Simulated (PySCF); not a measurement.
Consider `CC/C=C(\F)CC` (C6H11F). Non-hydrogen atoms are numbered in `[CH3:1][CH2:2]/[CH:3]=[C:4](\[F:5])[CH2:6][CH3:7]`.

Energies: ωB97X-D3(BJ)/ma-def2-SVP (PySCF, density fitting, integration grid level 2) on GFN2-xTB structures. ωB97X-D3(BJ) is ωB97X-V with D3(BJ) in place of VV10. Thermal corrections: GFN2-xTB frequencies, unscaled, ideal gas at 298.15 K and 1 bar, quasi-RRHO entropy.

(1) Rank these of its positions by gas-phase deprotonation enthalpy, most acidic first.
A. C6 (allylic carbon)
B. C7 (methyl carbon)
C. C2 (allylic carbon)

Not ranked, since the method can't order them against a listed neighbour: C1 (1746 kJ/mol).

(2) For C2 (allylic carbon), what are ΔE (electronic) and ΔG(298 K) of the loss of the proton?

(3) Of those listed, which site of deprotonation is favoured in benzonitrile (IEF-PCM), and by how much?

Results:

(1) A (1616 kJ/mol), C (1652 kJ/mol), B (1732 kJ/mol).

(2) ΔE = 1688 and ΔG = 1618 kJ/mol, beside ΔH = 1652 kJ/mol. The product is `C[CH-]C=C(F)CC`.

(3) C6 (allylic carbon), by 27 kJ/mol over C2 (allylic carbon); the gas phase favours the same one.

Note: ma-def2-SVP is a small basis, whose errors can reach tens of kJ/mol; the order of C7 and C1 is undecided: the gaps lie inside the method's error (some 20 kJ/mol, one structure a species); C3 is not listed: the run failed or kept an imaginary mode, or the ion rearranged or equalled another.

The PySCF run behind this (18 atoms in its input) took 4.4 min of wall time on one thread of Intel Xeon at 2.7 GHz, with a peak memory of 0.84 GiB. The host was shared, so the time is rough.
